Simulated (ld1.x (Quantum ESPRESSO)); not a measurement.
# Building the RRKJ potential for At (Wu–Cohen, scalar-relativistic).

```
Element                 : At (Z = 85)
Generator               : ld1.x (Quantum ESPRESSO) 7.5
Type                    : norm-conserving RRKJ (Kleinman–Bylander form)
Functional              : Wu–Cohen
Relativity              : scalar-relativistic
Frozen core             : [Xe] 4f14 5d10
Valence charge          : 7
Reference configuration : 6s2 6p5
Partial waves           : 6s (bound): rc 1.55 bohr; 6p (bound): rc 1.95 bohr
Local potential         : the p channel
Core correction         : Bessel-smoothed model core, default radius (core density twice the valence density)
```

All-electron outer shells of the reference configuration (Wu–Cohen, scalar-relativistic, ld1.x):

```json
{"shell": "5p", "level (eV)": "-116.78", "outermost node (bohr)": "0.46", "outermost maximum (bohr)": "0.81"}
{"shell": "5d", "level (eV)": "-39.57", "outermost node (bohr)": "0.49", "outermost maximum (bohr)": "0.97"}
{"shell": "6s", "level (eV)": "-19.43", "outermost node (bohr)": "0.93", "outermost maximum (bohr)": "1.70"}
{"shell": "6p", "level (eV)": "-6.69", "outermost node (bohr)": "1.07", "outermost maximum (bohr)": "2.16"}
```

(1) Estimate the cutoffs (Ry, on a coarse ladder) from which the occupation-weighted sum of valence levels, in a spherical-Bessel basis at the reference potential, stays within 10 and 1 mRy of its value at 400 Ry.

(2) Does the potential have ghost states?

(3) Which valence shell sets the plane-wave cutoff?

(4) Tests: 6s2 6p4; 6s2 6p3; 6s2 6p2; 6s2 6p1; 6s1 6p6; 6s1 6p5; 6s2 6p4.5. Which has the largest error in its energy relative to the reference configuration, and how large is it?

Results:

(1) 35 Ry and 60 Ry.

(2) No extra level below or beside the all-electron valence levels (s, p, d, f tested).

(3) 6s: its level needs 40 Ry to come within 1 mRy, against 30 Ry for 6p.

(4) 6s2 6p1, with -260 meV (all-electron minus pseudo) on +94.24 eV.

The calculation behind this needed 1.3 s on one thread (processor not recorded).
